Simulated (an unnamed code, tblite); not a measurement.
Isomers of Be₄Se₅ (singlet), found by a short tight-binding search and relaxed with PBE0-D4/def2-SVP in the unnamed code.

The xTB rows come from tblite. Correlated methods freeze 45 core orbitals; core or outer-core shells of Se are correlated, in sets that lack core-valence functions.

Other spin states weren't relaxed.

A:

```
atom   x (Å)   y (Å)   z (Å)
 Be1  -0.068  -0.008  -1.697
 Be2   1.153   1.226   0.241
 Be3   0.016  -0.330   1.997
 Be4  -1.241  -1.599   0.000
 Se5   1.329   1.665  -1.895
 Se6  -1.860  -1.111   1.877
 Se7  -0.779   1.779  -0.640
 Se8   1.910   0.385   1.941
 Se9  -0.460  -2.008  -1.823
```

B:

Cartesian coordinates in Å:
```
Be -1.5641 -0.3190 0.6616
Be 0.5209 0.5276 1.3181
Be 0.3566 -1.4695 -0.0323
Be -0.3256 0.8238 -1.1778
Se -0.2276 -1.3760 2.0627
Se -1.0860 1.8009 0.6675
Se 2.0813 -0.0833 -0.1301
Se -1.3286 -1.1538 -1.3308
Se 1.5731 1.2493 -2.0389
```

Question: Estimate their order by electronic energy at ωB97M-V/def2-TZVP, counted from the lowest.

Answer: B (0.0) < A (84.8), in kJ/mol.

Question: Do the other levels pick the same lowest one?

Answer: Not GFN2-xTB. Energies above each level's lowest (kJ/mol):

```csv
level,A,B
GFN1-xTB,22.8,0.0
GFN2-xTB,0.0,115.6
HF/def2-TZVP,20.8,0.0
PBE-D4/def2-TZVP,88.9,0.0
BLYP-D4/def2-TZVP,50.0,0.0
r2SCAN-D4/def2-TZVP,69.0,0.0
PBE0-D4/def2-TZVP,95.9,0.0
ωB97M-V/def2-TZVP,84.8,0.0
MP2/def2-TZVP,79.5,0.0
```
Point groups (tolerance 0.1 Å): A Cs, B Cs. Lower isomers may exist.

Hardware: 16 runs behind this (inputs of 9 atoms), on 1 to 2 threads of AMD EPYC 7R13, plus one NVIDIA H100 GPU for 12 of the runs. The unnamed code was a development build.
